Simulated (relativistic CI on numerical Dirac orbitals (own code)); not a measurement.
**One change at a time: Mc70+**

Base calculation: Dirac-Coulomb-Breit CI, orbitals from a KLI potential per configuration, a model potential for QED, unscaled Slater integrals.

CI space (outside the closed core [Ar] 3d10): 4s2.4p6.4d9, 4s2.4p6.4d8.4f, 4s2.4p5.4d10, 4s2.4p5.4d9.4f, 4s.4p6.4d10, 4s.4p6.4d9.4f, 4s2.4p6.4d8.5s, 4s2.4p6.4d7.4f.5s, 4s2.4p6.4d8.5p, 4s2.4p5.4d9.5s, 4s2.4p6.4d7.5s.5p, 4s2.4p6.4d8.5f, 4s.4p6.4d8.4f.5s, 4s2.4p5.4d9.5d, 4p6.4d10.4f, 4s2.4p6.4d8.6p, 4s2.4p6.4d8.6f, 4s2.4p5.4d9.5g, 4s.4p6.4d9.5p, 4s2.4p5.4d9.6s, 4s2.4p6.4d8.7p, 4p6.4d10.5p, 4s2.4p6.4d8.7f, 4p6.4d9.4f2, 4p6.4d8.4f3, 4p5.4d10.4f2, 4p5.4d9.4f3, 4p6.4d8.4f2.5s, 4s2.4p6.4d7.5s2, 4s2.4p6.4d6.4f.5s2, 4s2.4p5.4d7.4f.5s2, 4s.4p6.4d7.4f.5s2, 4p6.4d10.5s, 4p5.4d10.4f.5s. Double excitations out of closed p, d and f shells are left out; levels of such configurations are missing from the list, as are those of other unlisted configurations, and high levels can miss mixing partners. These lack a partner that the ground configuration has and come out too high: 4s2.4p6.4d8.5p, 4s2.4p5.4d9.5s, 4s2.4p6.4d8.5f, 4s2.4p5.4d9.5d, 4s2.4p6.4d8.6p.

Variants: (1) non-relativistic limit; (2) one mean potential for all configurations. Shifts of the energy above 4s2.4p6.4d9 2D_5/2, in eV, for the lowest level and the first level of each name with at least 55 % of one term (blank where a level changes its place among those of its configuration and J or its character, or is not in the variant):

| Level | Base | Δ(1) | Δ(2) |
| --- | --- | --- | --- |
| 4s2.4p6.4d9 2D_5/2 | 0.000 | 0.000 | 0.000 |
| 4s2.4p6.4d9 2D_3/2 | 173.118 | -173.118 | +0.005 |
| 4s2.4p6.4d8.4f 4I°_15/2 | 447.174 | -63.739 | -0.420 |
| 4s2.4p6.4d8.4f 4H°_13/2 | 451.850 | -66.452 | -0.419 |
| 4s2.4p5.4d10 2P°_3/2 | 532.153 | -211.221 | -0.437 |
| 4s2.4p6.4d8.4f 4F°_3/2 | 558.497 |  | -0.425 |
| 4s2.4p6.4d8.4f 4I°_11/2 | 566.579 |  | -0.425 |
| 4s2.4p6.4d8.4f 2K°_13/2 | 570.707 |  | -0.423 |
| 4s2.4p6.4d8.4f 2I°_11/2 | 587.138 |  | -0.421 |
| 4s2.4p6.4d8.4f 4I°_13/2 | 620.193 |  | -0.432 |
| 4s2.4p6.4d8.4f 2K°_15/2 | 624.689 | -232.270 | -0.431 |

At this charge energies of transitions that change n are usually good to better than 1 %, and those within a shell (Δn = 0) to a few per cent.

Ionisation energy from the two ground configurations alone: base 5343.6 eV.

LS names give the leading component of a level, which can be under half, so a name can repeat, a term be missing and a line seem to break the LS rules.

Run times: 3 timed runs behind this took 8.9 to 12 s of wall time each, on one thread of Arm Neoverse V1. The hosts were shared, so the times are rough.
